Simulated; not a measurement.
Two isomers of CH7GeNSi: A = `[CH2]1[SiH2][NH][GeH2]1`, B = `[GeH3][SiH]1CN1`.

Computed with an electronic-structure code on PBE0-D4/def2-TZVP structures; ΔE is electronic, products minus reactants. CCSD(T)/CBS adds triple-zeta CCSD(T) − MP2 to the extrapolated MP2 energy (def2 sets, frozen cores). DFT in def2-TZVPP. B3LYP here is the variant with VWN-RPA as its local correlation; programs differ in this. For Ge outer-core shells are correlated without core-valence functions, which leaves a few kJ/mol of doubt a bond. Scalar relativity is left out up to krypton.

Question: Which isomer does CCSD(T)/CBS put lower? Give the gap. (Estimate.)

Answer: Computed: A, by 182.3 kJ/mol.

Question: Give E(B) − E(A) in kJ/mol with B2PLYP, B3LYP-D4, CCSD/def2-TZVPP, B3LYP, PBE0-D4, CCSD(T)/def2-TZVPP, ωB97M-V. (An estimate is asked.)

Answer: The calculation gave: B2PLYP 175.4, B3LYP-D4 167.4, CCSD/def2-TZVPP 184.9, B3LYP 162.2, PBE0-D4 165.1, CCSD(T)/def2-TZVPP 182.1, ωB97M-V 177.4. None reverses the order clearly.

Largest T1 diagnostic: 0.013.

The D4 term adds +5.2 kJ/mol with B3LYP and +2.5 kJ/mol with PBE0; it sums over pairs of atoms, weighted by their polarisabilities, and B3LYP, whose exchange is more repulsive, gets the larger term. In def2-TZVPP, CCSD(T) changes the Hartree–Fock value by −14.2 kJ/mol (the triples alone add −2.8 kJ/mol) and MP2 changes it by −3.2 kJ/mol.

Wall-clock times of runs on species here (11 atoms): PBE0-D4/def2-TZVPP single point (2 runs), 3.6 to 5 s each; B3LYP-D4/def2-TZVPP single point (2 runs), 5.5 to 7 s each; PBE0-D4/def2-TZVP relaxation (2 runs), 25 to 56 s each; CCSD(T)/def2-TZVPP single point (2 runs), 2.9 to 3 min each. They ran on 4 threads of Arm Neoverse V1. The hosts were shared with other jobs. The program was a development build.
